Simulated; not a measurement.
**Nudged elastic band run: AlH$_{7}$O$_{2}$Si**

input.yaml

```yaml
crystal:
  periodic: [false, false, false]
  atoms:
    - { symbol: Al, position_ang: [0.044184, 0.103663, 0.235912] }
    - { symbol: O, position_ang: [-0.823633, -0.619962, 1.63883] }
    - { symbol: H, position_ang: [-1.658376, -1.108045, 1.558685] }
    - { symbol: H, position_ang: [1.620325, -0.181828, 0.185544] }
    - { symbol: H, position_ang: [-0.835684, 0.350472, -1.08159] }
    - { symbol: O, position_ang: [-0.109984, 1.684444, 1.462033] }
    - { symbol: Si, position_ang: [1.007504, 2.769843, 2.188279] }
    - { symbol: H, position_ang: [2.078638, 2.015049, 2.918226] }
    - { symbol: H, position_ang: [1.576994, 3.57044, 1.060776] }
    - { symbol: H, position_ang: [0.244428, 3.639938, 3.142367] }
    - { symbol: H, position_ang: [-0.618596, 0.996583, 2.02884] }
basis:
  gaussian: { orbitals: def2-SVP }
hamiltonian:
  xc: pbe
neb:
  order_check: false
  images: 5
  f_tol: 0.05
  max_iterations: 60
  final_atoms:
    - { symbol: Al, position_ang: [0.08520622, 0.40791859, 0.18930966] }
    - { symbol: O, position_ang: [-0.71195676, -0.81254049, 1.6013036] }
    - { symbol: H, position_ang: [-1.67182891, -0.96185027, 1.48788289] }
    - { symbol: H, position_ang: [1.43041492, -0.27628242, -0.33474109] }
    - { symbol: H, position_ang: [-1.19491738, 0.63806317, -0.75394526] }
    - { symbol: O, position_ang: [0.26088952, 1.55325853, 1.53940002] }
    - { symbol: Si, position_ang: [1.05081597, 2.87525404, 2.17149207] }
    - { symbol: H, position_ang: [1.70788091, 2.50878028, 3.47934061] }
    - { symbol: H, position_ang: [2.11505612, 3.39052796, 1.23459263] }
    - { symbol: H, position_ang: [0.07646257, 3.9941107, 2.44032773] }
    - { symbol: H, position_ang: [-0.62222318, -0.0966431, 2.28293915] }
  initial_path:
    images:
      - { positions_ang: [[0.044184, 0.103663, 0.235912], [-0.823633, -0.619962, 1.63883], [-1.658376, -1.108045, 1.558685], [1.620325, -0.181828, 0.185544], [-0.835684, 0.350472, -1.08159], [-0.109984, 1.684444, 1.462033], [1.007504, 2.769843, 2.188279], [2.078638, 2.015049, 2.918226], [1.576994, 3.57044, 1.060776], [0.244428, 3.639938, 3.142367], [-0.618596, 0.996583, 2.02884]] }
      - { positions_ang: [[0.0519419, 0.06078024, 0.16138722], [-0.59224832, -0.40208948, 1.80335434], [-1.4654837, -0.80291318, 1.83548154], [1.57452908, -0.15916352, -0.08876181], [-0.95838484, 0.24061992, -1.01795173], [-0.00584026, 1.7752702, 1.18436573], [0.89984584, 2.66645078, 2.17811706], [1.70044486, 1.77416161, 2.94396133], [1.68517873, 3.46648933, 1.38948557], [0.03876822, 3.51519855, 3.01543861], [-0.4029515, 1.08579256, 1.93302415]] }
      - { positions_ang: [[0.0596998, 0.01789747, 0.08686243], [-0.36086364, -0.18421697, 1.96787868], [-1.27259141, -0.49778136, 2.11227807], [1.52873316, -0.13649904, -0.36306763], [-1.08108569, 0.13076783, -0.95431347], [0.09830347, 1.86609639, 0.90669847], [0.79218767, 2.56305857, 2.16795513], [1.32225173, 1.53327422, 2.96969667], [1.79336345, 3.36253867, 1.71819514], [-0.16689155, 3.3904591, 2.88851022], [-0.18730699, 1.17500212, 1.8372083]] }
      - { positions_ang: [[0.0674577, -0.02498529, 0.01233765], [-0.12947897, 0.03365555, 2.13240303], [-1.07969911, -0.19264955, 2.38907461], [1.48293723, -0.11383455, -0.63737344], [-1.20378653, 0.02091575, -0.8906752], [0.20244721, 1.95692259, 0.6290312], [0.68452951, 2.45966635, 2.15779319], [0.94405859, 1.29238683, 2.995432], [1.90154818, 3.258588, 2.0469047], [-0.37255133, 3.26571966, 2.76158182], [0.02833751, 1.26421168, 1.74139244]] }
      - { positions_ang: [[0.07337387, 0.119316, 0.07132832], [-0.32363823, -0.2484098, 1.95536988], [-1.27707571, -0.44904979, 2.08867737], [1.46542979, -0.16798384, -0.53649599], [-1.20083015, 0.22663156, -0.84509855], [0.22192798, 1.8223679, 0.93248747], [0.806625, 2.59819558, 2.16235948], [1.19866603, 1.69785131, 3.15673487], [1.97271749, 3.30256799, 1.77613401], [-0.22288003, 3.50851667, 2.65449713], [-0.18851605, 0.81059342, 1.92190801]] }
      - { positions_ang: [[0.07929005, 0.26361729, 0.13031899], [-0.5177975, -0.53047514, 1.77833674], [-1.47445231, -0.70545003, 1.78828013], [1.44792236, -0.22213313, -0.43561854], [-1.19787376, 0.43234737, -0.79952191], [0.24140875, 1.68781322, 1.23594374], [0.92872048, 2.73672481, 2.16692577], [1.45327347, 2.10331579, 3.31803774], [2.04388681, 3.34654797, 1.50536332], [-0.07320873, 3.75131369, 2.54741243], [-0.40536962, 0.35697516, 2.10242358]] }
      - { positions_ang: [[0.08520622, 0.40791859, 0.18930966], [-0.71195676, -0.81254049, 1.6013036], [-1.67182891, -0.96185027, 1.48788289], [1.43041492, -0.27628242, -0.33474109], [-1.19491738, 0.63806317, -0.75394526], [0.26088952, 1.55325853, 1.53940002], [1.05081597, 2.87525404, 2.17149207], [1.70788091, 2.50878028, 3.47934061], [2.11505612, 3.39052796, 1.23459263], [0.07646257, 3.9941107, 2.44032773], [-0.62222318, -0.0966431, 2.28293915]] }
```

Command:

```bash
$ dft run input.yaml --threads 2 --pin off --max-ram 3072MiB --backend cpu --events-out ev --progress --plain --runs-dir out
```

Output, in part (warnings, iteration lines, the closing report on the highest movable image, with atoms numbered from 0):

```
NEB end point (image 0): max|allowed force component| = 1.785e-2 eV/Å (the criterion of neb.relax_end_points is 1.000e-2)
NEB end point (image 6): max|allowed force component| = 2.734e-2 eV/Å (the criterion of neb.relax_end_points is 1.000e-2)
NEB iter   1: max|band force component| = 6.045e0 eV/Å  barrier→ = 3.8318 eV  barrier← = 4.1119 eV  Δτ_max = 0.1970 Å  (180 SCF iters)
NEB iter   2: max|band force component| = 3.252e0 eV/Å  barrier→ = 2.0026 eV  barrier← = 2.2826 eV  Δτ_max = 0.2000 Å  (143 SCF iters)
NEB iter   3: max|band force component| = 2.022e0 eV/Å  barrier→ = 0.9463 eV  barrier← = 1.2264 eV  Δτ_max = 0.1897 Å  (147 SCF iters)
NEB iter   4: max|band force component| = 1.034e0 eV/Å  barrier→ = 0.5678 eV  barrier← = 0.8478 eV  Δτ_max = 0.1990 Å  (138 SCF iters)
NEB iter   5: max|band force component| = 8.575e-1 eV/Å  barrier→ = 0.3083 eV  barrier← = 0.5883 eV  Δτ_max = 0.1965 Å  (138 SCF iters)
NEB iter   6: max|band force component| = 7.567e-1 eV/Å  barrier→ = 0.1486 eV  barrier← = 0.4286 eV  Δτ_max = 0.2000 Å  (136 SCF iters)
NEB iter   7: max|band force component| = 5.811e-1 eV/Å  barrier→ = 0.0426 eV  barrier← = 0.3226 eV  Δτ_max = 0.1998 Å  (138 SCF iters)
NEB iter   8: max|band force component| = 9.138e-1 eV/Å  barrier→ = 0.0244 eV  barrier← = 0.3044 eV  Δτ_max = 0.1001 Å  (136 SCF iters)
NEB iter   9: max|band force component| = 6.441e-1 eV/Å  barrier→ = 0.0233 eV  barrier← = 0.3033 eV  Δτ_max = 0.1000 Å  (139 SCF iters)
NEB iter  10: max|band force component| = 3.558e-1 eV/Å  barrier→ = 0.0232 eV  barrier← = 0.3033 eV  CI = image 2  Δτ_max = 0.1992 Å  (137 SCF iters)
NEB iter  11: max|band force component| = 2.558e-1 eV/Å  barrier→ = 0.0401 eV  barrier← = 0.3201 eV  CI = image 2  Δτ_max = 0.1161 Å  (140 SCF iters)
NEB iter  12: max|band force component| = 2.255e-1 eV/Å  barrier→ = 0.0352 eV  barrier← = 0.3152 eV  CI = image 2  Δτ_max = 0.0680 Å  (138 SCF iters)
NEB iter  13: max|band force component| = 1.706e-1 eV/Å  barrier→ = 0.0342 eV  barrier← = 0.3142 eV  CI = image 2  Δτ_max = 0.0682 Å  (132 SCF iters)
NEB iter  14: max|band force component| = 9.389e-2 eV/Å  barrier→ = 0.0339 eV  barrier← = 0.3139 eV  CI = image 2  Δτ_max = 0.0851 Å  (133 SCF iters)
NEB iter  15: max|band force component| = 6.389e-2 eV/Å  barrier→ = 0.0336 eV  barrier← = 0.3136 eV  CI = image 2  Δτ_max = 0.0333 Å  (139 SCF iters)
NEB iter  16: max|band force component| = 6.481e-2 eV/Å  barrier→ = 0.0330 eV  barrier← = 0.3130 eV  CI = image 2  Δτ_max = 0.0166 Å  (133 SCF iters)
NEB iter  17: max|band force component| = 1.251e-1 eV/Å  barrier→ = 0.0328 eV  barrier← = 0.3128 eV  CI = image 2  Δτ_max = 0.0083 Å  (140 SCF iters)
NEB iter  18: max|band force component| = 2.546e-2 eV/Å  barrier→ = 0.0326 eV  barrier← = 0.3126 eV  CI = image 2  Δτ_max = 0.0166 Å  (125 SCF iters)
NEB iter  19: max|band force component| = 2.716e-2 eV/Å  barrier→ = 0.0323 eV  barrier← = 0.3123 eV  CI = image 2  Δτ_max = 0.0000 Å  (157 SCF iters)
Total energy: -18664.52836903 eV, -685.9087662900 hartree
Atom 0 at     0.115085     0.184879     0.141475 Å, force    -0.001203     0.015897    -0.001848 eV/Å
Atom 1 at    -0.645666    -0.640198     1.633872 Å, force    -0.014058     0.001256     0.017912 eV/Å
Atom 2 at    -1.554422    -0.988142     1.612893 Å, force     0.005927     0.003818    -0.001599 eV/Å
Atom 3 at     1.648869    -0.194598    -0.089137 Å, force     0.001155    -0.003254     0.001233 eV/Å
Atom 4 at    -0.940344     0.417234    -1.039035 Å, force     0.001048     0.000880    -0.002043 eV/Å
Atom 5 at    -0.006578     1.570790     1.488781 Å, force     0.023290     0.001605     0.001243 eV/Å
Atom 6 at     0.903579     2.791494     2.244778 Å, force    -0.009708     0.000030    -0.005571 eV/Å
Atom 7 at     1.868896     2.191826     3.228330 Å, force     0.002950     0.001368    -0.000525 eV/Å
Atom 8 at     1.646068     3.533332     1.173778 Å, force    -0.001107     0.003660    -0.002001 eV/Å
Atom 9 at    -0.032000     3.718971     2.965298 Å, force    -0.000391    -0.001916     0.002150 eV/Å
Atom 10 at    -0.477686     0.635008     1.976870 Å, force    -0.007904    -0.023345    -0.008949 eV/Å
Dipole moment:    -0.247999     0.134980     0.353483 e Å
```

The run converged. The band force fell under the threshold earlier too, but the program's further tests of the path sent the band on. A vibrational analysis at the climbing image gives one clearly imaginary mode, 565i cm⁻¹: a first-order saddle point. The orbitals stay closed-shell, which can raise the energy where a bond breaks towards radicals; this wasn't checked here.

Final band (atoms are numbered from 1 in the order of the input):

```json
{"image": "0", "path coordinate (Å)": "0.00", "energy (kJ/mol)": "0.0", "O6–H11 (Å)": "1.03", "O2–H11 (Å)": "1.68"}
{"image": "1", "path coordinate (Å)": "0.45", "energy (kJ/mol)": "0.2", "O6–H11 (Å)": "1.03", "O2–H11 (Å)": "1.67"}
{"image": "2", "path coordinate (Å)": "0.89", "energy (kJ/mol)": "3.1", "O6–H11 (Å)": "1.16", "O2–H11 (Å)": "1.33"}
{"image": "3", "path coordinate (Å)": "1.33", "energy (kJ/mol)": "-19.7", "O6–H11 (Å)": "1.61", "O2–H11 (Å)": "1.03"}
{"image": "4", "path coordinate (Å)": "1.76", "energy (kJ/mol)": "-26.2", "O6–H11 (Å)": "1.93", "O2–H11 (Å)": "1.00"}
{"image": "5", "path coordinate (Å)": "2.20", "energy (kJ/mol)": "-26.9", "O6–H11 (Å)": "1.99", "O2–H11 (Å)": "0.99"}
{"image": "6", "path coordinate (Å)": "2.63", "energy (kJ/mol)": "-27.0", "O6–H11 (Å)": "2.01", "O2–H11 (Å)": "0.99"}
```

The run took 2.3 min on 2 threads of Arm Neoverse V2 (shared host), peak memory 0.14 GiB.
